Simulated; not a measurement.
All-electron atom: Sm4+ in [Xe] 4f2 6s2 (not the ground configuration). Calculated with a radial shooting solver on a logarithmic mesh with Libxc functionals: scalar-relativistic Kohn-Sham, XLYP, spin-polarised, spherical densities, finite nucleus; open shells are filled with parallel spins first (spin-orbit coupling, left out, can overturn this in heavy ions); Fermi nuclear charge, rms radius 5.0819 fm.

Unscreened Slater integrals over Kohn-Sham orbitals (hartree). They are taken over the spin-up orbitals. Empty in this configuration: 5d.

integral      value
F0(6s,6s)   0.32894
F0(6s,4f)   0.42697
G3(6s,4f)  0.019472
F0(6s,5p)   0.39619
G1(6s,5p)  0.036712
F0(6s,5s)   0.40305
G0(6s,5s)  0.022902
F0(6s,5d)   0.37875
G2(6s,5d)  0.082173
F0(4f,4f)    1.1931
F2(4f,4f)   0.58702
F4(4f,4f)   0.37255
F6(4f,4f)   0.26927
F0(4f,5p)   0.75572
F2(4f,5p)   0.26304
G2(4f,5p)   0.11641
G4(4f,5p)  0.095705
F0(4f,5s)   0.82409
G3(4f,5s)   0.13750
F0(4f,5d)   0.62578
F2(4f,5d)   0.17742
F4(4f,5d)  0.089069
G1(4f,5d)  0.067813
G3(4f,5d)  0.062545
G5(4f,5d)  0.049846
F0(5p,5p)   0.62795
F2(5p,5p)   0.34091
F0(5p,5s)   0.66050
G1(5p,5s)   0.44793
F0(5p,5d)   0.55071
F2(5p,5d)   0.28263
G1(5p,5d)   0.34190
G3(5p,5d)   0.21477
F0(5s,5s)   0.70066
F0(5s,5d)   0.57019
G2(5s,5d)   0.23434
F0(5d,5d)   0.49954
F2(5d,5d)   0.26679
F4(5d,5d)   0.18055

Derived for the open shells (J is the average intra-shell exchange parameter used in DFT+U). 4f: F4/F2 = 0.635, F6/F2 = 0.459, J = (286 F2 + 195 F4 + 250 F6)/6435 = 0.04784 hartree.

Timing: the run behind this took 0.25 s of wall time on one thread of Arm Neoverse V2. The host was shared with other jobs.
